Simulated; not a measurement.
Reactions of F₂GaH₃OSi (`[F][Ga]([F])[O][SiH3]`).

Computed with an electronic-structure code on PBE0-D4/def2-TZVP structures; ΔE is electronic, products minus reactants. CCSD(T)/CBS is the MP2 limit (def2-TZVPP, def2-QZVPP) plus CCSD(T) − MP2 in def2-TZVPP, frozen cores. Functionals use def2-TZVPP. B3LYP here is the variant with VWN-RPA as its local correlation; programs differ in this. Elements past krypton have def2 core potentials. For Br, Ga, In, Se, Sn outer-core shells are correlated without core-valence functions, which leaves a few kJ/mol of doubt a bond. Scalar relativity is left out up to krypton. Each species was taken in one conformer, which may not be the lowest.

| reaction | B3LYP-D4 (kJ/mol) | B2PLYP (kJ/mol) | ωB97X-V (kJ/mol) | ωB97M-V (kJ/mol) | CCSD(T)/CBS(def2) (kJ/mol) |
| --- | --- | --- | --- | --- | --- |
| `[F][Ga]([F])[O][SiH3]` + `NBS` → `[SiH3]NBS` + `[OH][Ga]([F])[F]` | 55 | 56 | 54 | 53 | 52 |
| `[F][Ga]([F])[O][SiH3]` + `C[NH][AlH][Cl]` → `[F][GaH][O][SiH3]` + `C[NH][Al]([F])[Cl]` | -120 | -117 | -114 | -119 | -121 |
| `[F][Ga]([F])[O][SiH3]` + `CN[SiH](C)N` → `CN[SiH](N)[SiH3]` + `C[O][Ga]([F])[F]` | 204 | 213 | 205 | 216 | 215 |
| `[F][Ga]([F])[O][SiH3]` + `N#[C][SnH2][Cl]` → `N#[C][Ga]([F])[F]` + `[SiH3][O][SnH2][Cl]` | 10 | 14 | 12 | 11 | 11 |
| `[F][Ga]([F])[O][SiH3]` + `C1=CCC1` → `[F][GaH][O][SiH3]` + `FC1C=CC1` | 119 | 129 | 120 | 119 | 128 |
| `[F][Ga]([F])[O][SiH3]` + `COC(O)[SeH]` → `[OH][Ga]([F])[O][SiH3]` + `COC(F)[SeH]` | 13 | 14 | 14 | 14 | 14 |
| `[F][Ga]([F])[O][SiH3]` + trimethylsilanol → `[OH][Ga]([F])[O][SiH3]` + `C[Si](C)(C)F` | -34 | -34 | -33 | -33 | -37 |
| `[F][Ga]([F])[O][SiH3]` + `B[SiH2]N` → `[NH2][Ga]([F])[O][SiH3]` + `B[SiH2]F` | -57 | -56 | -55 | -56 | -63 |
| `[F][Ga]([F])[O][SiH3]` + `[AlH2][Br]` → `[F][GaH][F]` + `[SiH3][O][AlH][Br]` | -119 | -115 | -113 | -119 | -114 |
| `[F][Ga]([F])[O][SiH3]` + `C=[CH][In]([F])[Cl]` → `C=[CH][Ga]([F])[F]` + `[F][In]([Cl])[O][SiH3]` | 17 | 19 | 16 | 16 | 12 |

Largest T1 diagnostic: 0.015, for `[F][In]([Cl])[O][SiH3]`.

Wall-clock times of runs on species here (4 to 15 atoms): PBE0-D4/def2-TZVPP single point (29 runs), 0.65 to 9 s each on 2 to 4 threads, plus one NVIDIA H100 GPU for one of the runs; B97M-V/def2-TZVPP single point (26 runs), 2 to 22 s each on 2 to 4 threads; MP2/def2-QZVPP single point (26 runs), 4.5 to 46 s each on 2 to 4 threads, plus one NVIDIA H100 GPU for 3 of the runs; PBE0-D4/def2-TZVP vibrational analysis (26 runs), 9 s to 5.2 min each on 2 to 4 threads, plus one NVIDIA H100 GPU for 3 of the runs. They ran on various AMD EPYC, Arm Neoverse and Intel Xeon processors (where recorded). Some hosts and some GPUs were shared, and the program was a development build.
